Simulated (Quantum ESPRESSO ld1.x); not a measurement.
Values are calculated unless marked as measured or tabulated.
Ra+, 87 electrons, occupied as [Rn] 7s1. Level of theory: scalar-relativistic Kohn-Sham, LDA (Slater exchange, VWN5 correlation), spin-polarised, spherical densities, point nucleus; open shells are filled with parallel spins first (ld1.x of Quantum ESPRESSO 7.5).

Radial electron density D(r) = 4 pi r^2 rho(r):

```
   r/bohr * D(r) (the largest magnitude, 170, reaches the edge; | marks zero)
0.0005703 |  *
0.0006693 |  *
0.0007854 |   *
0.0009217 |    *
 0.001082 |     *
 0.001269 |       *
 0.001489 |         *
 0.001748 |           *
 0.002051 |             *
 0.002407 |                *
 0.002825 |                   *
 0.003315 |                       *
  0.00389 |                          *
 0.004565 |                              *
 0.005357 |                                 *
 0.006287 |                                    *
 0.007377 |                                      *
 0.008657 |                                       *
  0.01016 |                                       *
  0.01192 |                                      *
  0.01399 |                                     *
  0.01642 |                                   *
  0.01927 |                                   *
  0.02261 |                                    *
  0.02653 |                                        *
  0.03114 |                                              *
  0.03654 |                                                   *
  0.04288 |                                                      *
  0.05032 |                                                     *
  0.05905 |                                                 *
   0.0693 |                                            *
  0.08132 |                                           *
  0.09543 |                                             *
    0.112 |                                                  *
   0.1314 |                                                   *
   0.1542 |                                              *
    0.181 |                                     *
   0.2124 |                               *
   0.2492 |                               *
   0.2925 |                                   *
   0.3432 |                                   *
   0.4028 |                            *
   0.4727 |                   *
   0.5547 |             *
   0.6509 |           *
   0.7639 |         *
   0.8964 |        *
    1.052 |     *
    1.234 |   *
    1.449 |  *
      1.7 | *
    1.995 | *
    2.341 |*
    2.747 |*
    3.224 *
    3.784 *
     4.44 *
     5.21 *
    6.114 *
    7.175 *
     8.42 *
    9.881 *
     11.6 *
```

D(r) has 4 maxima, at r = 0.00930, 0.0450, 0.125, 0.314 bohr, and minima at 0.0185, 0.0800, 0.225 bohr, inside which lie 1.85, 10.93, 30.16 electrons.

Time and hardware: the run behind this needed 2 s (wall time) on one thread (processor not recorded).
